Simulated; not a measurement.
Computed with an electronic-structure code on PBE0-D4/def2-TZVP structures; ΔE is electronic, products minus reactants. CCSD(T)/CBS adds triple-zeta CCSD(T) − MP2 to the extrapolated MP2 energy (def2 sets, frozen cores). This one scheme is used for every species. One conformer a species, not always the lowest.

Reaction (cleavage of the Si–B bond): `OB(O)[SiH2]F` + `C#CO` → `C#CO[SiH2]F` + `OBO`

```
       species  CCSD(T)/CBS(def2) energy (Eh)
`OB(O)[SiH2]F`                     -566.58098
        `C#CO`                     -152.38380
 `C#CO[SiH2]F`                     -541.96553
         `OBO`                     -177.05255
```

Problem. Work out ΔE.

Solution. ΔE = (-541.96553) + (-177.05255) − (-566.58098) − (-152.38380) = -0.05330 Eh = -139.9 kJ/mol.

Largest T1 diagnostic among the species: 0.013.

In def2-TZVPP, CCSD(T) changes the Hartree–Fock value by +19.3 kJ/mol (the triples alone add +2.3 kJ/mol) and MP2 changes it by +10.4 kJ/mol. From PBE to PBE0 (25 % exact exchange), in def2-TZVPP and without D4, ΔE moves by −8.1 kJ/mol.

Wall-clock times of runs on species here: PBE0-D4/def2-TZVP vibrational analysis (3 runs), 10 s to 4.3 min each. They ran on 2 to 4 threads of various Arm Neoverse and Intel Xeon processors. Shared hosts; development build.
